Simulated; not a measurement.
Reactions of CH₇BOSi (`BCO[SiH3]`).

Program: an electronic-structure code. Geometries: PBE0-D4/def2-TZVP. ΔE: electronic, gas phase. CCSD(T)/CBS is the MP2 limit (def2-TZVPP, def2-QZVPP) plus CCSD(T) − MP2 in def2-TZVPP, frozen cores. This one scheme is used for every species, atoms too. Functionals use def2-TZVPP. No spin–orbit coupling; open shells (•) take unrestricted orbitals. Spin–orbit coupling would lower the free atoms: a little for B, C, O, Si. Elements past krypton have def2 core potentials. For Mg, Te outer-core shells are correlated without core-valence functions, so the limit isn't a true one: a few kJ/mol of doubt a bond, and 10 to 20 or more in all where bonds break to atoms. One conformer a species, not always the lowest. Close contacts that the SMILES don't draw, and that count in the energies: O···B 1.68 Å in `BCO`.

| reaction | ωB97X-V (kcal/mol) | PBE0-D4 (kcal/mol) | CCSD/CBS(def2) (kcal/mol) | CCSD(T)/CBS(def2) (kcal/mol) |
| --- | --- | --- | --- | --- |
| `BCO[SiH3]` + `[OH][Al]([F])[SH]` → `BC[O][Al]([F])[SH]` + `O[SiH3]` | 0.7 | 0.6 | 1.0 | 1.0 |
| `BCO[SiH3]` → `C[SiH2]BO` | -29.6 | -33.1 | -30.0 | -30.9 |
| `BCO[SiH3]` → B• + C• + 7 H• + O• + Si• | 917.9 | 908.9 | 903.6 | 912.9 |
| `BCO[SiH3]` → `CB[SiH2]O` | -17.4 | -20.1 | -18.6 | -19.0 |
| `BCO[SiH3]` + `OC([SiH3])S` → `[SiH3]OC([SiH3])S` + `BCO` | -3.4 | -4.6 | -2.2 | -3.9 |
| `BCO[SiH3]` + `C[S][Mg][OH]` → `C[S][Mg][O][SiH3]` + `BCO` | -8.0 | -9.1 | -8.0 | -9.2 |
| `BCO[SiH3]` + H₂Te → `[SiH3]OC[TeH]` + BH₃ | 11.1 | 10.9 | 9.5 | 8.5 |
| `BCO[SiH3]` → `BOC[SiH3]` | -10.5 | -11.7 | -10.0 | -10.8 |
| `BCO[SiH3]` + `C[CH]([AlH2])CCl` → `BCO[SiH2][AlH2]` + `CCCCl` | -2.2 | -3.9 | -1.7 | -1.5 |
| `BCO[SiH3]` + H₂S → `[SiH3]OCS` + BH₃ | 12.5 | 13.2 | 12.7 | 12.4 |

Largest T1 diagnostic: 0.014, for `BOC[SiH3]`.

Wall-clock times of runs on species here (3 to 13 atoms): PBE0-D4/def2-TZVPP single point (20 runs), 0.25 to 6 s each on 2 to 4 threads; CCSD(T)/def2-TZVPP single point (20 runs), 0.3 s to 7.7 min each on 2 to 4 threads, plus one NVIDIA H100 GPU for one of the runs. They ran on various AMD EPYC, Arm Neoverse and Intel Xeon processors (where recorded). Some hosts and some GPUs were shared with other jobs. The program was a development build.
